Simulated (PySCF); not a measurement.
Job file and geometry (Å, from GFN2-xTB) of an NMR shielding run on SMILES CC[Se][Si@@H](C)CC, C5H14SeSi, GIAO PBE0/pcSseg-1 NMR shielding, non-relativistic, gas phase (PySCF); density fitting, a coarse starting grid and PySCF grid level 2 are the driver's defaults:

```
$ OMP_NUM_THREADS=1 python probes_run.py task.json out

{"job": {"kind": "nmr", "xc": "PBE0", "basis": "pcSseg-1"}, "charge": 0, "multiplicity": 1}
C     -2.783315     0.960157     0.370541
C     -2.804909    -0.523009     0.069135
Se    -1.438104    -1.063431    -1.251667
Si     0.454158    -0.714325     0.025927
C      1.689922    -2.083486    -0.428071
C      1.185481     1.013890    -0.326744
C      2.440046     1.299263     0.489240
H     -1.838227     1.247149     0.827655
H     -2.915376     1.536472    -0.542710
H     -3.590680     1.209898     1.057535
H     -2.629986    -1.119101     0.965707
H     -3.755514    -0.820221    -0.375528
H      0.018334    -0.826417     1.427936
H      1.275098    -3.067268    -0.230734
H      1.939183    -2.038877    -1.485149
H      2.609012    -1.986433     0.140390
H      0.443204     1.787403    -0.121574
H      1.421766     1.093131    -1.390185
H      2.228070     1.235119     1.553845
H      2.821356     2.296407     0.277192
H      3.221560     0.580621     0.256193
```

Task: What does the program print?

Result: 
```
coarse grid: 74256 points
cycle   1  E = -2889.0355595095  dE = -7.243e-01  |g| = 7.960e-01  |ddm| = 4.023e+00
cycle   2  E = -2889.0295631874  dE =  5.996e-03  |g| = 6.176e-01  |ddm| = 8.453e-01
cycle   3  E = -2889.1004498381  dE = -7.089e-02  |g| = 1.382e-01  |ddm| = 5.388e-01
cycle   4  E = -2889.1052809324  dE = -4.831e-03  |g| = 2.644e-02  |ddm| = 1.632e-01
cycle   5  E = -2889.1054678773  dE = -1.869e-04  |g| = 1.130e-02  |ddm| = 4.651e-02
cycle   6  E = -2889.1054962936  dE = -2.842e-05  |g| = 1.297e-03  |ddm| = 1.120e-02
cycle   7  E = -2889.1054965859  dE = -2.922e-07  |g| = 7.186e-04  |ddm| = 2.042e-03
final grid: 156248 points
cycle   8  E = -2889.1054556672  dE =  3.906e-08  |g| = 9.922e-04  |ddm| = 2.767e-03
cycle   9  E = -2889.1054553863  dE =  2.810e-07  |g| = 1.406e-03  |ddm| = 2.403e-03
cycle  10  E = -2889.1054559356  dE = -5.493e-07  |g| = 8.958e-05  |ddm| = 1.393e-03
cycle  11  E = -2889.1054559373  dE = -1.738e-09  |g| = 8.406e-06  |ddm| = 9.985e-05
cycle  12  E = -2889.1054559373  dE = -1.273e-11  |g| = 4.126e-06  |ddm| = 1.556e-05
converged SCF energy = -2889.1054559373

GIAO shielding tensors (ppm)
atom      isotropic    diamagn.    paramagn.     s11        s22        s33       span
  0 C      163.772     248.765     -84.993    145.574    159.258    186.485     40.911
  1 C      157.318     248.706     -91.388    141.031    154.789    176.136     35.105
  2 Se    1872.182    3003.967   -1131.785   1505.547   1771.964   2339.035    833.488
  3 Si     336.201     881.388    -545.187    291.397    349.410    367.795     76.397
  4 C      190.058     254.037     -63.979    184.773    191.129    194.272      9.499
  5 C      167.990     254.995     -87.005    157.394    162.993    183.582     26.188
  6 C      176.139     246.420     -70.281    169.596    170.478    188.344     18.748
  7 H       30.516      32.637      -2.120     25.000     31.846     34.703      9.702
  8 H       30.322      30.670      -0.349     26.595     28.530     35.840      9.245
  9 H       30.242      28.067       2.174     24.859     26.741     39.125     14.267
 10 H       28.988      31.366      -2.378     22.631     27.982     36.352     13.721
 11 H       29.319      29.930      -0.611     22.266     27.599     38.092     15.826
 12 H       26.798      31.694      -4.896     23.737     26.025     30.632      6.895
 13 H       31.241      30.161       1.080     26.042     29.207     38.475     12.432
 14 H       31.494      31.025       0.469     27.279     29.341     37.861     10.582
 15 H       31.239      30.578       0.661     25.545     29.171     39.000     13.455
 16 H       30.633      34.017      -3.384     24.962     31.227     35.708     10.746
 17 H       30.723      33.156      -2.433     26.163     30.835     35.172      9.009
 18 H       30.786      30.084       0.702     26.178     29.248     36.932     10.755
 19 H       30.286      27.840       2.445     24.825     27.563     38.468     13.643
 20 H       30.807      29.729       1.078     25.447     30.397     36.577     11.130
```

Relativistic effects, spin–orbit coupling among them, are left out; they matter for Se and for the light atoms bonded to it.

Size and cost of the density-fitted run: 220 basis functions, 43 s wall time on 1 thread of an Arm Neoverse V2, shared host; peak memory 0.98 GiB.
